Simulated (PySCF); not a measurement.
Telling settings apart by their effects on LDA/pcSseg-2 results

PySCF (NMR shieldings with GIAOs, density fitting), isolated neutral molecules in closed-shell states, PBE0-D3(BJ)/def2-SVP geometries kept fixed through all settings. Starting from LDA/pcSseg-2, one thing was changed at a time: the functional to wB97X-D, the functional to mPW1PW91, the functional to WP04, the functional to OPBE, the functional to BLYP.

Changes against LDA/pcSseg-2 in 4 molecules:

```json
{"molecule": "C#C/C=C\\[SiH3]", "changed to": "wB97X-D", "mean 1H shielding (ppm)": "+0.77", "HOMO energy (eV)": "-2.60", "mean 13C shielding (ppm)": "+9.5"}
{"molecule": "C#C/C=C\\[SiH3]", "changed to": "mPW1PW91", "mean 1H shielding (ppm)": "+0.69", "HOMO energy (eV)": "-0.85", "mean 13C shielding (ppm)": "+8.9"}
{"molecule": "C#C/C=C\\[SiH3]", "changed to": "WP04", "mean 1H shielding (ppm)": "+1.42", "HOMO energy (eV)": "-1.85", "mean 13C shielding (ppm)": "+1.4"}
{"molecule": "C#C/C=C\\[SiH3]", "changed to": "OPBE", "mean 1H shielding (ppm)": "+0.54", "HOMO energy (eV)": "+0.19", "mean 13C shielding (ppm)": "+14.1"}
{"molecule": "C#C/C=C\\[SiH3]", "changed to": "BLYP", "mean 1H shielding (ppm)": "+0.79", "HOMO energy (eV)": "+0.35", "mean 13C shielding (ppm)": "+2.3"}
{"molecule": "C[Si@@H]([SiH3])Cl", "changed to": "wB97X-D", "mean 1H shielding (ppm)": "+0.79", "HOMO energy (eV)": "-2.90", "mean 13C shielding (ppm)": "+5.3"}
{"molecule": "C[Si@@H]([SiH3])Cl", "changed to": "mPW1PW91", "mean 1H shielding (ppm)": "+0.70", "HOMO energy (eV)": "-1.13", "mean 13C shielding (ppm)": "+4.0"}
{"molecule": "C[Si@@H]([SiH3])Cl", "changed to": "WP04", "mean 1H shielding (ppm)": "+1.31", "HOMO energy (eV)": "-2.24", "mean 13C shielding (ppm)": "-7.8"}
{"molecule": "C[Si@@H]([SiH3])Cl", "changed to": "OPBE", "mean 1H shielding (ppm)": "+0.55", "HOMO energy (eV)": "+0.07", "mean 13C shielding (ppm)": "+4.5"}
{"molecule": "C[Si@@H]([SiH3])Cl", "changed to": "BLYP", "mean 1H shielding (ppm)": "+0.76", "HOMO energy (eV)": "+0.20", "mean 13C shielding (ppm)": "-5.5"}
{"molecule": "F[SiH2]SC[SiH3]", "changed to": "wB97X-D", "mean 1H shielding (ppm)": "+0.99", "HOMO energy (eV)": "-2.87", "mean 13C shielding (ppm)": "+6.5"}
{"molecule": "F[SiH2]SC[SiH3]", "changed to": "mPW1PW91", "mean 1H shielding (ppm)": "+0.87", "HOMO energy (eV)": "-1.07", "mean 13C shielding (ppm)": "+4.4"}
{"molecule": "F[SiH2]SC[SiH3]", "changed to": "WP04", "mean 1H shielding (ppm)": "+1.63", "HOMO energy (eV)": "-2.07", "mean 13C shielding (ppm)": "-11.4"}
{"molecule": "F[SiH2]SC[SiH3]", "changed to": "OPBE", "mean 1H shielding (ppm)": "+0.65", "HOMO energy (eV)": "+0.12", "mean 13C shielding (ppm)": "+3.4"}
{"molecule": "F[SiH2]SC[SiH3]", "changed to": "BLYP", "mean 1H shielding (ppm)": "+0.86", "HOMO energy (eV)": "+0.28", "mean 13C shielding (ppm)": "-7.1"}
{"molecule": "C[NH2+][BH2-][SiH3]", "changed to": "wB97X-D", "mean 1H shielding (ppm)": "+0.79", "HOMO energy (eV)": "-2.87", "mean 13C shielding (ppm)": "+4.1"}
{"molecule": "C[NH2+][BH2-][SiH3]", "changed to": "mPW1PW91", "mean 1H shielding (ppm)": "+0.69", "HOMO energy (eV)": "-1.06", "mean 13C shielding (ppm)": "+3.4"}
{"molecule": "C[NH2+][BH2-][SiH3]", "changed to": "WP04", "mean 1H shielding (ppm)": "+1.22", "HOMO energy (eV)": "-2.08", "mean 13C shielding (ppm)": "-9.6"}
{"molecule": "C[NH2+][BH2-][SiH3]", "changed to": "OPBE", "mean 1H shielding (ppm)": "+0.52", "HOMO energy (eV)": "+0.15", "mean 13C shielding (ppm)": "+4.4"}
{"molecule": "C[NH2+][BH2-][SiH3]", "changed to": "BLYP", "mean 1H shielding (ppm)": "+0.68", "HOMO energy (eV)": "+0.22", "mean 13C shielding (ppm)": "-6.0"}
```

For `C[SiH2][Si@H](F)S` the LDA/pcSseg-2 run gave mean 1H shielding 28.30 ppm, HOMO energy -6.67 eV, mean 13C shielding 192.6 ppm. The changed runs lost their labels:

```tsv
run	mean 1H shielding (ppm)	HOMO energy (eV)	mean 13C shielding (ppm)
A	29.66	-8.75	179.4
B	28.87	-6.55	193.6
C	29.11	-6.39	184.7
D	29.03	-7.75	193.5
E	29.13	-9.55	194.8
```

Problem. Which run belongs to which change?

Solution. A: WP04; B: OPBE; C: BLYP; D: mPW1PW91; E: wB97X-D.

```
run  change of mean 1H shielding (ppm), here / mean of the others  change of HOMO energy (eV), here / mean of the others  change of mean 13C shielding (ppm), here / mean of the others  next best match
  A                                                 +1.36 / +1.40                                          -2.08 / -2.06                                                   -13.2 / -6.9          wB97X-D
  B                                                 +0.57 / +0.57                                          +0.12 / +0.13                                                    +1.0 / +6.6             BLYP
  C                                                 +0.81 / +0.77                                          +0.28 / +0.26                                                    -7.9 / -4.1             OPBE
  D                                                 +0.73 / +0.74                                          -1.08 / -1.03                                                    +0.9 / +5.2             WP04
  E                                                 +0.83 / +0.83                                          -2.88 / -2.81                                                    +2.2 / +6.4             WP04
```

Each run is given to the change whose mean effect on the other molecules lies nearest, every quantity measured in units of its scatter between molecules.

Problem. Would one quantity have been enough? Give each run to the change with the nearest mean effect on that quantity alone.

Solution. HOMO energy: 5 of 5 runs rightly; mean 1H shielding: 4 of 5 runs rightly; mean 13C shielding: 2 of 5 runs rightly.

Only sets that this rule tells apart clearly are shown.

Wall times with 11 to 14 atoms in the input: mPW1PW91/pcSseg-2 NMR shielding (5 runs), 26 to 55 s each; WP04/pcSseg-2 NMR shielding (5 runs), 26 to 59 s each; wB97X-D/pcSseg-2 NMR shielding (5 runs), 36 to 74 s each; LDA/pcSseg-2 NMR shielding (5 runs), 30 to 62 s each; BLYP/pcSseg-2 NMR shielding (5 runs), 36 to 80 s each; OPBE/pcSseg-2 NMR shielding (5 runs), 38 to 77 s each. They ran on one thread of various Arm Neoverse and Intel Xeon processors. This isn't a like-for-like benchmark. The hosts were shared, so the times are rough.
